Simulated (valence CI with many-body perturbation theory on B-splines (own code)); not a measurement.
Mc82+: calculated level list

Computed by relativistic CI+MBPT: five valence electrons over a frozen Dirac-Fock core [Ar] 3d10, a basis of 9 s, 9 p, 8 d, 6 f, 3 g, 1 h functions for each j, with the one-electron correlation potential Σ1 (screened to all orders), the two-electron term Σ2, the three-electron term Σ3, Breit, model QED; selected single and double excitations, second order for the rest (own B-spline code, finite nucleus).

No measured spectrum was set against this ion. As an estimate, large intervals hold to a few tenths of a per cent, small ones and those within an open d or f shell to about a per cent. Among the levels kept, up to 620 cm⁻¹ of a level comes from second order outside the variational space, and about a tenth of that is noise between levels of different J, which matters for small intervals. The start configuration was taken from a lighter ion of the sequence.

Levels 1 to 45 of 63, with energies above the lowest level, (4s^2 4p1/2^2 4p3/2) J=3/2. "Leading %" is the weight of the configuration and term that name the level; weights of strongly mixed levels are sums over their largest components and can fall short. In the jj column 3d3/2^4 stands for four electrons in 3d with j = 3/2. Lifetimes count E1, E2, E3, M1 and M2 decay at the calculated energies, and are blank where another channel may lead or the interval is too uncertain; long ones can be off by a factor of two.

```csv
No.,Configuration,Term,J,E (eV),Leading %,g,Leading jj,Lifetime
1,4s²4p³,²P°,3/2,0.0,50,1.323,4s^2 4p1/2^2 4p3/2 (100 %),
2,4s²4p²4d,²D,3/2,311.2,44,0.781,4s^2 4p1/2^2 4d3/2 (100 %),12.0 ps
3,4s²4p²4d,²D,5/2,519.4,37,1.187,4s^2 4p1/2^2 4d5/2 (100 %),392 fs
4,4s²4p²4f,²F°,5/2,848.6,42,0.842,4s^2 4p1/2^2 4f5/2 (100 %),515 fs
5,4s²4p²4f,²F°,7/2,916.1,38,1.130,4s^2 4p1/2^2 4f7/2 (100 %),1.20 ps
6,4s²4p³,⁴S°,3/2,1104.4,55,1.454,4s^2 4p1/2 4p3/2^2 (100 %),87.2 ps
7,4s²4p³,²D°,5/2,1113.2,100,1.183,4s^2 4p1/2 4p3/2^2 (100 %),42.6 ps
8,4s²4p³,²P°,1/2,1126.2,100,0.642,4s^2 4p1/2 4p3/2^2 (100 %),119 ps
9,4s4p⁴,⁴P,5/2,1325.0,66,1.451,4s 4p1/2^2 4p3/2^2 (98 %),132 fs
10,4s4p⁴,²S,1/2,1353.3,63,1.991,4s 4p1/2^2 4p3/2^2 (95 %),51.8 fs
11,4s4p⁴,²P,3/2,1354.7,48,1.177,4s 4p1/2^2 4p3/2^2 (90 %),27.8 fs
12,4s²4p²4d,⁴F,5/2,1412.7,46,0.956,4s^2 4p1/2 4p3/2 4d3/2 (99 %),15.6 ps
13,4s²4p²4d,⁴F,3/2,1414.8,40,0.882,4s^2 4p1/2 4p3/2 4d3/2 (98 %),323 fs
14,4s²4p²4d,⁴D,1/2,1415.0,80,0.188,4s^2 4p1/2 4p3/2 4d3/2 (99 %),15.5 ps
15,4s²4p²4d,²G,7/2,1422.6,57,1.001,4s^2 4p1/2 4p3/2 4d3/2 (100 %),44.0 ps
16,4s²4p²4d,²D,5/2,1450.6,38,1.130,4s^2 4p1/2 4p3/2 4d3/2 (98 %),16.2 fs
17,4s²4p²4d,²D,3/2,1454.9,37,1.178,4s^2 4p1/2 4p3/2 4d3/2 (92 %),10.9 fs
18,4s²4p²4d,²P,1/2,1456.4,40,1.664,4s^2 4p1/2 4p3/2 4d3/2 (96 %),13.9 fs
19,4s²4p²4d,⁴D,7/2,1606.2,49,1.301,4s^2 4p1/2 4p3/2 4d5/2 (100 %),88.7 ps
20,4s²4p²4d,²G,9/2,1616.5,66,1.171,4s^2 4p1/2 4p3/2 4d5/2 (100 %),269 ps
21,4s²4p²4d,²P,3/2,1619.8,48,1.313,4s^2 4p1/2 4p3/2 4d5/2 (99 %),526 fs
22,4s²4p²4d,²F,5/2,1623.4,39,1.096,4s^2 4p1/2 4p3/2 4d5/2 (100 %),553 fs
23,4s4p³4d,⁴D°,5/2,1632.7,29,1.228,4s 4p1/2^2 4p3/2 4d3/2 (99 %),3.12 ps
24,4s4p³4d,⁴D°,3/2,1633.6,30,1.228,4s 4p1/2^2 4p3/2 4d3/2 (99 %),605 fs
25,4s4p³4d,⁴P°,1/2,1634.5,48,2.245,4s 4p1/2^2 4p3/2 4d3/2 (99 %),5.25 ps
26,4s²4p²4d,⁴P,5/2,1639.0,43,1.296,4s^2 4p1/2 4p3/2 4d5/2 (99 %),195 fs
27,4s²4p²4d,²F,7/2,1643.0,69,1.134,4s^2 4p1/2 4p3/2 4d5/2 (99 %),226 fs
28,4s4p³4d,²F°,7/2,1643.2,27,1.202,4s 4p1/2^2 4p3/2 4d3/2 (99 %),3.48 ps
29,4s²4p²4d,²D,3/2,1647.9,60,0.935,4s^2 4p1/2 4p3/2 4d5/2 (99 %),337 fs
30,4s²4p²4d,²P,1/2,1649.5,55,1.218,4s^2 4p1/2 4p3/2 4d5/2 (99 %),284 fs
31,4s4p³4d,²D°,3/2,1659.9,35,1.006,4s 4p1/2^2 4p3/2 4d3/2 (94 %),50.6 fs
32,4s4p³4d,²F°,5/2,1667.0,36,0.926,4s 4p1/2^2 4p3/2 4d3/2 (96 %),26.4 fs
33,4s4p³4d,⁴D°,1/2,1668.9,44,0.539,4s 4p1/2^2 4p3/2 4d3/2 (96 %),32.1 fs
34,4s²4p4d²,⁴G°,5/2,1730.9,48,0.756,4s^2 4p1/2 4d3/2^2 (96 %),41.1 fs
35,4s²4p4d²,²P°,1/2,1765.9,48,0.639,4s^2 4p1/2 4d3/2^2 (96 %),16.7 fs
36,4s²4p4d²,²D°,3/2,1774.1,40,0.804,4s^2 4p1/2 4d3/2^2 (94 %),8.83 fs
37,4s4p³4d,⁴F°,9/2,1823.1,51,1.323,4s 4p1/2^2 4p3/2 4d5/2 (99 %),11.3 ps
38,4s4p³4d,²D°,5/2,1841.3,30,1.356,4s 4p1/2^2 4p3/2 4d5/2 (98 %),141 fs
39,4s4p³4d,⁴D°,7/2,1849.7,31,1.252,4s 4p1/2^2 4p3/2 4d5/2 (97 %),213 fs
40,4s4p³4d,²D°,3/2,1852.9,37,1.107,4s 4p1/2^2 4p3/2 4d5/2 (97 %),166 fs
41,4s4p³4d,⁴D°,7/2,1860.9,34,1.212,4s 4p1/2^2 4p3/2 4d5/2 (94 %),38.8 fs
42,4s4p³4d,²P°,1/2,1872.2,50,0.740,4s 4p1/2^2 4p3/2 4d5/2 (98 %),319 fs
43,4s4p³4d,²P°,3/2,1875.6,33,1.324,4s 4p1/2^2 4p3/2 4d5/2 (94 %),39.8 fs
44,4s4p³4d,²D°,5/2,1880.2,36,1.106,4s 4p1/2^2 4p3/2 4d5/2 (94 %),41.1 fs
45,4s²4p4d²,⁴G°,7/2,1927.1,41,0.997,4s^2 4p1/2 4d3/2 4d5/2 (81 %),744 fs
```

The ionisation energy to 4s²4p² ³P0 of the next ion comes out as 7077.9 eV. All 63 levels together are meant to be complete up to 2007.7 eV.

Cost: the calculation behind this took 3.9 min of wall time on one thread of Arm Neoverse V1. The host was shared with other jobs.
